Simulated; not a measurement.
Values are calculated unless marked as measured or tabulated.
H I, configuration 1s1.

Level of theory: Dirac Kohn-Sham, BLYP, spin-unpolarised, spherical densities, point nucleus (a radial shooting solver on a logarithmic mesh with Libxc functionals).

Energy parts (eV):
| part | energy |
|---|---|
| total | -12.588 |
| kinetic | 12.287 |
| electron-nucleus | -25.817 |
| Hartree | 7.896 |
| exchange-correlation | -6.954 |

Orbitals (lengths in bohr, moments of r in powers of bohr):
orbital  occ.  eigenvalue (eV)  <r^2>  small-component weight
1s1/2       1          -6.5315  3.671                1.20e-05

The highest occupied level is 1s1/2 at -6.531 eV. Summed over all electrons, <r^2> = 3.671 bohr^2, which gives a Langevin (diamagnetic) susceptibility term of -2.91 x 10^-6 cm^3/mol.

Cost: the run behind this took 0.02 s (wall time) on one thread (processor not recorded).
